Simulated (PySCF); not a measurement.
**19F chemical shifts**

PySCF 2.14 calculation with GFN2-xTB structure and σ from GIAO-PBE0/pcSseg-1; no solvent, relativity neglected, single conformer, fast rotation and ring inversion assumed for equivalent nuclei.

Shieldings were converted by a linear fit to measured shifts: 19F (scatter 6.0 ppm rms, 7.0 ppm with the 5 outliers that the fit left out vs CFCl3, solution or neat liquid, with a term for F on sp3 carbon). Occasional misses reach two or three times the rms, and more in compound classes unlike the fitted ones.

Task: Give the 19F shifts of `FC(F)(Cl)CCC[SiH3]`, `Fc1ccpc(F)p1`, `C=C[C@@]1(C(=O)F)CC[C@@H]1F`, `C[Si](C)(C)C(F)(F)Cl`, `Fc1cpcpc1F`.

Result: 
```tsv
compound	environment	δ (ppm)
FC(F)(Cl)CCC[SiH3]	fluorine of a CF2 group (×2)	-50.3
[F:1][c:2]1[cH:3][cH:4][p:5][c:6]([F:7])[p:8]1	F7: aryl fluorine	-44.3
[F:1][c:2]1[cH:3][cH:4][p:5][c:6]([F:7])[p:8]1	F1: aryl fluorine	-68.1
[CH2:1]=[CH:2][C@@:3]1([C:4](=[O:5])[F:6])[CH2:7][CH2:8][C@@H:9]1[F:10]	F6: fluorine bonded to C	26.6
[CH2:1]=[CH:2][C@@:3]1([C:4](=[O:5])[F:6])[CH2:7][CH2:8][C@@H:9]1[F:10]	F10: fluorine on an sp3 carbon	-160.7
C[Si](C)(C)C(F)(F)Cl	fluorine of a CF2 group (×2)	-62.4
[F:1][c:2]1[cH:3][p:4][cH:5][p:6][c:7]1[F:8]	F8: aryl fluorine	-104.5
[F:1][c:2]1[cH:3][p:4][cH:5][p:6][c:7]1[F:8]	F1: aryl fluorine	-107.0
```

Task: Match the shifts -55.0, -88.4, -122.7, -153.3, -274.7 ppm to `CC(=O)O[Si@@H](CF)N(C)C`, `C[SiH2][Si@H](C[SiH3])C(F)(F)F`, `FC(F)OCC1=CC=CC1`, `CS(=O)(=O)OCF`, `N#Cc1cnn(CC(F)F)c1`.

Result: -55.0: C[SiH2][Si@H](C[SiH3])C(F)(F)F (fluorine of a CF3 group); -88.4: FC(F)OCC1=CC=CC1 (fluorine of a CF2 group); -122.7: N#Cc1cnn(CC(F)F)c1 (fluorine of a CF2 group); -153.3: CS(=O)(=O)OCF (fluorine on an sp3 carbon); -274.7: CC(=O)O[Si@@H](CF)N(C)C (fluorine on an sp3 carbon).

Timing: 10 timed runs behind this (PBE0/pcSseg-1 NMR shielding; inputs of 10 to 22 atoms) took 12 s to 2.8 min of wall time each (median 45 s), on one thread of various Arm Neoverse and Intel Xeon processors (where recorded). Some hosts were shared with other jobs.
